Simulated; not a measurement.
Reactions of `[NH2][Ga]([OH])[Br]`.

Gas-phase electronic energies from the program, PBE0-D4/def2-TZVP geometries. CBS: MP2 limit from def2 TZ/QZ plus the TZ coupled-cluster correction, frozen cores. This one scheme is used for every species, atoms too. No spin–orbit coupling; open shells (•) take unrestricted orbitals. Spin–orbit coupling would lower the free atoms: clearly for Br. Bonds to Br, Ga are less sure, by a few kJ/mol each and by 10 to 20 or more in all where they break to atoms, as the def2 sets lack core-valence functions. Scalar relativity is left out up to krypton. Each species was taken in one conformer, which may not be the lowest.

Question: Order these by ΔE at CCSD(T)/CBS, lowest first. (An estimate is asked.)
A. `[NH2][Ga]([OH])[Br]` + CH₃OH → `C[O][Ga]([NH2])[OH]` + HBr
B. `[NH2][Ga]([OH])[Br]` + H₂ → `[OH][GaH][Br]` + NH₃
C. `[NH2][Ga]([OH])[Br]` + H₂S → `[OH][Ga]([SH])[Br]` + NH₃
D. `[NH2][Ga]([OH])[Br]` + HBr → `[NH2][Ga]([Br])[Br]` + H₂O
E. `[NH2][Ga]([OH])[Br]` → Br• + `[NH2][Ga][OH]`•
F. `[NH2][Ga]([OH])[Br]` + `CNC` → `C[N](C)[Ga]([NH2])[OH]` + HBr
G. `[NH2][Ga]([OH])[Br]` + CH₃OH → `C[O][Ga]([OH])[Br]` + NH₃
H. `[NH2][Ga]([OH])[Br]` + H₂ → `[NH2][GaH][OH]` + HBr

Answer: D (-78.7 kJ/mol), C (-49.1 kJ/mol), G (-16.3 kJ/mol), B (+11.5 kJ/mol), A (+76.1 kJ/mol), F (+93.2 kJ/mol), H (+104.6 kJ/mol), E (+422.5 kJ/mol).

Largest T1 diagnostic: 0.016, for `[NH2][Ga][OH]`•.

Wall-clock times of runs on species here: PBE0-D4/def2-TZVP vibrational analysis (15 runs), 0.15 s to 9.2 min each. They ran on 2 to 4 threads of various AMD EPYC, Arm Neoverse and Intel Xeon processors (where recorded), plus one NVIDIA H100 GPU for one of the runs. Some shared hosts and GPUs; development build.
